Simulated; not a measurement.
Values are calculated unless marked as measured or tabulated.
Species: Cm V. Configuration: [Rn] 5f6.

Code: a radial shooting solver on a logarithmic mesh with Libxc functionals. Model: non-relativistic Kohn-Sham, PBE, spin-polarised, spherical densities, point nucleus; open shells are filled with parallel spins first (spin-orbit coupling, left out, can overturn this in heavy ions); relativity is left out, which matters for an element this heavy.

Energy parts (hartree):
part                       energy
total                 -28394.1223
kinetic                28388.7453
electron-nucleus      -67214.8607
Hartree                10897.4639
exchange-correlation    -465.4709

Orbitals (lengths in bohr, moments of r in powers of bohr; r(max) is where P^2 peaks):
| orbital | occ. | eigenvalue (hartree) | <r^2> | <1/r> | r(max) | <r^4> |
|---|---|---|---|---|---|---|
| 1s up | 1 | -4034.696 | 0.0003312 | 95.44 | 0.01046 | 2.760e-07 |
| 1s down | 1 | -4034.696 | 0.0003312 | 95.44 | 0.01046 | 2.760e-07 |
| 2s up | 1 | -707.1830 | 0.005070 | 22.67 | 0.05651 | 0.00004290 |
| 2s down | 1 | -707.1802 | 0.005069 | 22.67 | 0.05651 | 0.00004289 |
| 2p up | 3 | -685.2596 | 0.003718 | 22.72 | 0.04371 | 0.00002652 |
| 2p down | 3 | -685.2581 | 0.003718 | 22.72 | 0.04371 | 0.00002652 |
| 3s up | 1 | -181.9112 | 0.03035 | 8.962 | 0.1523 | 0.001361 |
| 3s down | 1 | -181.8705 | 0.03035 | 8.962 | 0.1523 | 0.001361 |
| 3p up | 3 | -171.0873 | 0.02762 | 8.929 | 0.1426 | 0.001175 |
| 3p down | 3 | -171.0500 | 0.02762 | 8.930 | 0.1426 | 0.001175 |
| 3d up | 5 | -150.8636 | 0.02081 | 8.885 | 0.1109 | 0.0007433 |
| 3d down | 5 | -150.8363 | 0.02081 | 8.886 | 0.1109 | 0.0007431 |
| 4s up | 1 | -48.07718 | 0.1343 | 4.094 | 0.3304 | 0.02551 |
| 4s down | 1 | -48.06237 | 0.1343 | 4.094 | 0.3304 | 0.02548 |
| 4p up | 3 | -43.00505 | 0.1342 | 4.020 | 0.3266 | 0.02599 |
| 4p down | 3 | -42.98911 | 0.1342 | 4.020 | 0.3267 | 0.02595 |
| 4d up | 5 | -33.52870 | 0.1318 | 3.876 | 0.3134 | 0.02639 |
| 4d down | 5 | -33.50926 | 0.1317 | 3.876 | 0.3135 | 0.02634 |
| 4f up | 7 | -20.34284 | 0.1208 | 3.656 | 0.2636 | 0.02531 |
| 4f down | 7 | -20.31158 | 0.1207 | 3.656 | 0.2637 | 0.02522 |
| 5s up | 1 | -11.79924 | 0.5539 | 1.927 | 0.6718 | 0.4272 |
| 5s down | 1 | -11.66304 | 0.5513 | 1.934 | 0.6705 | 0.4236 |
| 5p up | 3 | -9.77878 | 0.5992 | 1.840 | 0.6898 | 0.5083 |
| 5p down | 3 | -9.63668 | 0.5963 | 1.846 | 0.6883 | 0.5042 |
| 5d up | 5 | -6.21280 | 0.7284 | 1.646 | 0.7338 | 0.7882 |
| 5d down | 5 | -6.06031 | 0.7260 | 1.652 | 0.7315 | 0.7865 |
| 5f up | 6 | -2.05591 | 1.328 | 1.223 | 0.8665 | 3.140 |
| 5f down | 0 | -1.90702 | 1.380 | 1.211 | 0.8644 | 3.490 |
| 6s up | 1 | -2.85119 | 2.570 | 0.8505 | 1.410 | 9.268 |
| 6s down | 1 | -2.75916 | 2.645 | 0.8346 | 1.425 | 9.838 |
| 6p up | 3 | -2.24474 | 3.108 | 0.7691 | 1.525 | 13.80 |
| 6p down | 3 | -2.17117 | 3.215 | 0.7521 | 1.545 | 14.80 |

The highest occupied level is 5f up at -55.944 eV. The electron density at the nucleus is 6.396e+05 e/bohr^3. For comparison, the ionisation energy in NIST's Atomic Spectra Database is 51 eV (theoretical). In exact Kohn-Sham theory the highest level is minus the ionisation energy, but local and semilocal functionals leave it too shallow, through self-interaction and a potential that decays too fast; potentials with the right tail come closer. Summed over all electrons, <r^2> = 48.66 bohr^2, which gives a Langevin (diamagnetic) susceptibility term of -38.5 x 10^-6 cm^3/mol. Virial ratio -V/T = 2.00019. The spin density at the nucleus is -0.253 e/bohr^3 (1s 0.005, 2s -0.429, 3s -1.067, 4s 0.153, 5s -4.353, 6s 5.437). Spin moment in Bohr magnetons: 6. The density falls to 0.001 e/bohr^3 at r = 3.36 bohr.

Cost: the calculation behind this took 0.28 s on one thread (processor not recorded).
